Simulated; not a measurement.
Calculated with an electronic-structure code (gas phase, PBE0-D4/def2-TZVP geometries, no zero-point term in ΔE). CCSD(T)/CBS adds triple-zeta CCSD(T) − MP2 to the extrapolated MP2 energy (def2 sets, frozen cores). Functionals use def2-TZVPP. B3LYP here is the variant with VWN-RPA as its local correlation; programs differ in this. Scalar relativity is left out up to krypton. One conformer a species, not always the lowest.

Reaction (ligand exchange at a Zn–N bond): `[NH2][Zn][N]1C[SiH2]1` + `CNC` → `C[N](C)[Zn][NH2]` + `C1N[SiH2]1`

`[NH2][Zn][N]1C[SiH2]1`:

```xyz
11

N     2.189   -0.682    2.212
Zn    0.992   -0.243    0.924
N    -0.260    0.123   -0.314
C    -1.633   -0.389   -0.594
Si   -0.919    0.911   -1.663
H     3.049   -1.120    1.913
H     2.419    0.030    2.891
H    -2.398   -0.146    0.143
H    -1.700   -1.421   -0.942
H    -1.341    2.329   -1.553
H    -0.399    0.607   -3.019
```

`CNC`:

Cartesian coordinates in Å:
```
C 1.146 0.154 -0.352
N 0.107 -0.662 0.234
C -1.127 0.062 0.433
H 2.037 -0.451 -0.534
H 1.424 0.947 0.349
H 0.855 0.639 -1.300
H -0.060 -1.473 -0.347
H -0.970 0.850 1.175
H -1.894 -0.610 0.823
H -1.518 0.543 -0.481
```

`C[N](C)[Zn][NH2]`:

Cartesian coordinates in Å:
```
C 1.541 0.715 -0.383
N 0.334 -0.060 -0.296
C 0.277 -1.095 -1.290
Zn -0.964 0.236 0.922
N -2.193 0.630 2.190
H 1.643 1.209 -1.363
H 2.440 0.092 -0.246
H 1.570 1.498 0.380
H 0.319 -0.686 -2.314
H -0.646 -1.675 -1.211
H 1.117 -1.803 -1.197
H -3.087 0.987 1.887
H -2.350 -0.047 2.922
```

`C1N[SiH2]1`:

Z-matrix (Å, degrees):
```
C
Si 1 1.829
N 1 1.494 2 61.5
H 1 1.090 2 117.4 3 107.8
H 1 1.087 2 123.6 3 -101.3
H 2 1.481 1 117.8 3 -107.7
H 2 1.478 1 124.7 3 97.4
H 3 1.009 1 116.0 2 119.2
```

| level | ΔE (kJ/mol) | difference from CCSD(T)/CBS |
| --- | --- | --- |
| LDA (SPW92) | 22.0 | -10.4 |
| BLYP-D4 | 27.3 | -5.1 |
| B97M-V | 31.5 | -0.9 |
| r2SCANh-D4 | 30.5 | -1.9 |
| B3LYP | 31.7 | -0.7 |
| LC-ωPBE | 32.0 | -0.4 |
| MP2/def2-TZVPP | 34.6 | 2.2 |
| CCSD/def2-TZVPP | 34.3 | 1.9 |
| HF/def2-QZVPP | 44.7 | 12.3 |
| CCSD/CBS(def2) | 34.0 | 1.6 |
| CCSD(T)/CBS | 32.4 | 0 |

Largest T1 diagnostic among the species: 0.015.

From PBE to PBE0 (25 % exact exchange), in def2-TZVPP and without D4, ΔE moves by +4.6 kJ/mol. At CCSD(T), def2-SVP lies +5.3 kJ/mol from the extrapolated value and def2-TZVPP +0.3 kJ/mol. In def2-TZVPP, CCSD(T) changes the Hartree–Fock value by −11.3 kJ/mol (the triples alone add −1.6 kJ/mol) and MP2 by −9.5 kJ/mol.

CCSD(T)/CBS has its own doubt, a few kJ/mol, so smaller differences from it don't rank the levels.

Wall-clock times of runs on species here (8 to 13 atoms): CCSD(T)/def2-SVP single point (2 runs), 1.3 to 1.4 s each on 2 threads; LC-wPBE/def2-TZVPP single point (3 runs), 2.1 to 6 s each on 2 to 4 threads; r2SCANh-D4/def2-TZVPP single point (4 runs), 2.7 to 9.5 s each on 2 to 4 threads; B97M-V/def2-TZVPP single point (4 runs), 5.5 to 18 s each on 2 to 4 threads; CCSD(T)/def2-TZVPP single point (2 runs), 26 s each on 2 threads; PBE0-D4/def2-TZVP vibrational analysis (4 runs), 67 s to 5.4 min each on 2 to 4 threads. They ran on Arm Neoverse V1 or Intel Xeon Platinum 8488C (where recorded). Some hosts were shared, so the times are rough. The program was a development build.
